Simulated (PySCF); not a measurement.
Cyclopropylboronic acid, C₃H₇BO₂.
Bonds: O1–B2, B2–O3, B2–C4, C4–C5, C5–C6, C4–C6. Hydrogens: H7 on O1; H8 on O3; H9 on C4; H10, H11 on C5; H12, H13 on C6.

Level of theory: PySCF, PBE0-D3(BJ)/def2-TZVP geometry optimisation, gas phase.

Problem. List the bond lengths, angles and torsions at this level.

Solution. 
```csv
bond,length (Å)
"O1–B2, B2–O3",1.368
B2–C4,1.550
"C4–C5, C4–C6",1.516
C5–C6,1.481
"O1–H7, O3–H8",0.959
C4–H9,1.086
"C5–H10, C6–H13",1.083
"C5–H11, C6–H12",1.083
```

Bonds in one row agree within 0.01 Å and their mean is given. A selection of angles:
```csv
angle,degrees
B2–O1–H7,113.2
O1–B2–O3,117.4
O1–B2–C4,123.7
O3–B2–C4,118.9
B2–O3–H8,111.9
B2–C4–C5,118.8
B2–C4–H9,117.8
C5–C4–C6,58.5
C5–C4–H9,114.6
C4–C5–C6,60.7
C4–C5–H10,117.0
C4–C5–H11,117.1
C6–C5–H10,118.0
C6–C5–H11,118.3
H10–C5–H11,115.0
```

Dihedral angles: O1–B2–C4–C5 145° (anticlinal); B2–C4–C5–C6 108° (anticlinal); B2–C4–C6–C5 -108° (anticlinal); H7–O1–B2–O3 180° (antiperiplanar); H8–O3–B2–O1 0° (synperiplanar).

B2 (three-coordinate boron) is planar (angles 123.7°, 118.9° and 117.4°, sum 360.0°, 0.00 Å off the plane of its three neighbours). The C–C distances run from 1.481 Å (C5–C6, drawn single) to 1.516 Å (C4–C5, drawn single), a spread of 0.035 Å. O1 (boron-bound oxygen) is bent (angle 113.2°). Of the pairs four or more bonds apart, O3···H13 is among the closest relative to their van der Waals radii: 2.72 Å, 100 % of the sum of Bondi's values. The 3-membered ring C4–C5–C6 has internal angles of 58.5° to 60.8°.

Point group: Cs (every atom within 0.08 Å of its image). No PBE0-D3(BJ)/def2-TZVP frequencies stand behind this structure, so it isn't proved a minimum. The numbers are those of one conformer (H–O1–B2–O3 180°, O1–B2–O3–H 0°, O1–B2–C4–C5 145°).

The run took 2.5 min on one thread of an AMD EPYC 7R43, shared host, and the process peaked at 0.92 GiB of memory. That covers the optimisation of the geometry.
